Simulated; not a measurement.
Results of a calculation; reference values are marked as such.
Numerical settings for the berkelium ion Bk42+, [Kr] 4d10 4f9. Level of theory: scalar-relativistic Kohn-Sham, r2SCAN, spin-polarised, spherical densities, finite nucleus; open shells are filled with parallel spins first (spin-orbit coupling, left out, can overturn this in heavy ions); meta-GGA in the generalised Kohn-Sham scheme; Fermi nuclear charge, rms radius 5.82 fm (estimated from 0.836 A^(1/3) + 0.57 fm) (a radial shooting solver on a logarithmic mesh with Libxc functionals). The defaults (mesh step 0.008 in ln r, mesh end at 40 bohr or more with all orbitals vanishing there, Anderson mixing 0.5 over 9 steps, residual threshold near 1e-9 with the energy settled to 1e-9 hartree or 1e-11 of itself, here a cap of 63 iterations) give E = -31033.262 hartree and 4f at -1993.4 eV in 10 iterations. Times are rough (one thread of a shared host). Changes against that run (0 stands for a change within the tolerance of the run):

setting                    iterations  converged  E (mhartree)  e(4f) (meV)  CPU (s)
mesh step in ln r 0.005            10        yes             0            0     0.29
mesh step in ln r 0.05             10        yes         -4.05       +0.503     0.04
mesh step in ln r 0.12              2         no      diverged            -     0.01
mesh end (bohr) 2                  10        yes             0            0     0.18
mesh end (bohr) 400                10        yes             0            0     0.19
residual threshold 0.001           10        yes             0            0     0.19
residual threshold 1e-05           10        yes             0            0     0.19
mixing 1.5                         10        yes             0      -0.0447     0.19
linear mixing, mixing 0.8          11        yes       +0.0017       -0.219     0.19
linear mixing, mixing 0.5          23        yes      +0.00102       -0.226     0.38
mixing history 3                   14        yes       +0.0015            0     0.24
iteration cap 2                     2         no     +1.11e+05    -9.92e+05     0.05

Settings that end as converged yet miss the energy by more than 1 mhartree: mesh step in ln r 0.05 (-0.00405 hartree). A mesh that ends early acts as a hard wall.

Hardware used for the timed runs behind this: one thread of Arm Neoverse V1. The machines were shared with other jobs.
